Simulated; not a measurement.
Reaction (formal exchange of groups at a B–C bond): `B/C=C(/O)F` + `[OH][SnH2][F]` → `[BH2][SnH]([OH])[F]` + `C=C(O)F`

Program: an electronic-structure code. Geometries: PBE0-D4/def2-TZVP. ΔE: electronic, gas phase. CCSD(T)/CBS is the MP2 limit (def2-TZVPP, def2-QZVPP) plus CCSD(T) − MP2 in def2-TZVPP, frozen cores. DFT in def2-TZVPP. def2 core potentials past Kr. For Sn outer-core shells are correlated without core-valence functions, which leaves a few kJ/mol of doubt a bond. One conformer a species, not always the lowest.

`B/C=C(/O)F`:

Cartesian coordinates in Å:
```
B -1.202 0.457 -1.050
C -0.546 -0.350 0.043
C 0.705 -0.114 0.473
O 1.326 -0.789 1.424
F 1.475 0.844 -0.020
H -0.617 1.354 -1.583
H -2.319 0.201 -1.393
H -1.035 -1.172 0.554
H 2.213 -0.431 1.551
```

`[OH][SnH2][F]`:

```xyz
6

O     0.674   -0.546   -1.243
Sn   -0.397    0.220    0.192
F    -0.038   -0.873    1.732
H     1.619   -0.535   -1.074
H     0.153    1.766    0.637
H    -2.012   -0.032   -0.244
```

`[BH2][SnH]([OH])[F]`:

Z-matrix (Å, degrees):
```
Sn
O 1 1.959
F 1 1.932 2 103.4
B 1 2.245 2 106.6 3 115.4
H 1 1.710 2 109.7 3 -108.6
H 2 0.960 1 113.4 3 52.0
H 4 1.190 1 119.8 2 -129.0
H 4 1.191 1 119.6 2 51.4
```

`C=C(O)F`:

Cartesian coordinates in Å:
```
C 0.443 0.967 0.050
C -0.189 -0.191 0.078
O 0.101 -1.269 -0.653
F -1.234 -0.410 0.884
H 0.118 1.770 0.691
H 1.282 1.102 -0.616
H -0.521 -1.970 -0.435
```

```csv
level,ΔE (eV)
r2SCAN,0.76
r2SCANh,0.74
LC-ωPBE,0.64
CCSD/def2-SVP,0.67
```

What does CCSD(T)/CBS give? (Estimate.)

Computed: +0.59 eV. The listed levels differ from it by 0.17, 0.15, 0.05, 0.08 eV.

Largest T1 diagnostic among the species: 0.014.

At CCSD(T), def2-SVP lies +0.12 eV from the extrapolated value and def2-TZVPP +0.03 eV. From r2SCAN to r2SCAN0 (25 % exact exchange), in def2-TZVPP and without D4, ΔE moves by −0.03 eV. Leaving LDA and LC-ωPBE aside and taking each functional with its dispersion term where it has one, the values, not all of them listed here, spread over 0.20 eV, from ωB97X-V to B97M-V. LDA lies +0.13 eV from PBE without D4.

CCSD(T)/CBS has its own doubt, a few kJ/mol and more with outer-core shells, so smaller differences from it don't rank the levels.

Wall-clock times of runs on species here (6 to 9 atoms): PBE0-D4/def2-TZVPP single point (4 runs), 1.6 to 11 s each on 2 threads; CCSD(T)/def2-SVP single point (4 runs), 1.6 to 18 s each on 2 threads; wB97X-V/def2-TZVPP single point (4 runs), 3.8 to 30 s each on 2 threads; MP2/def2-QZVPP single point (4 runs), 8 to 68 s each on 2 threads; PBE0-D4/def2-TZVP relaxation (4 runs), 12 s to 2.6 min each on 2 threads; CCSD(T)/def2-TZVPP single point (4 runs), 4.6 s to 3.5 min each on 2 threads, plus one NVIDIA H100 GPU for one of the runs. They ran on various AMD EPYC, Arm Neoverse and Intel Xeon processors (where recorded). Some hosts and some GPUs were shared, and the program was a development build.
